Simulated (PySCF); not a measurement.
SMILES [SeH][Si](C)([SeH])O (CH6OSe2Si) (CAM-B3LYP/def2-SVP optimised geometry):

```
11

C      0.922    -1.213    -0.474
Si     0.374     0.495     0.000
O      1.046     0.805     1.483
Se    -1.919     0.495     0.000
Se     1.157     2.146    -1.388
H      0.607    -1.462    -1.497
H      0.502    -1.960     0.217
H      2.019    -1.273    -0.423
H      0.794     1.615     1.940
H     -2.019     1.960     0.000
H      0.134     1.911    -2.414
```

Method: CAM-B3LYP/def2-TZVP (PySCF).

What are the frontier orbital energies and the dipole moment?

HOMO-2 -9.57 eV, HOMO-1 -8.53 eV, HOMO -8.29 eV, LUMO 0.60 eV, LUMO+1 1.15 eV; dipole moment 0.36 D.

On the same geometry PBE/def2-TZVP (PySCF) gives HOMO-2 -7.09 eV, HOMO-1 -6.06 eV, HOMO -5.87 eV, LUMO -1.25 eV, LUMO+1 -0.68 eV; dipole moment 0.27 D.

Meta-Löwdin charges at CAM-B3LYP/def2-TZVP: C1 -0.61, Si2 0.98, O3 -0.75, Se4 -0.26, Se5 -0.26, H6 0.14, H7 0.14, H8 0.14, H9 0.36, H10 0.07, H11 0.07.
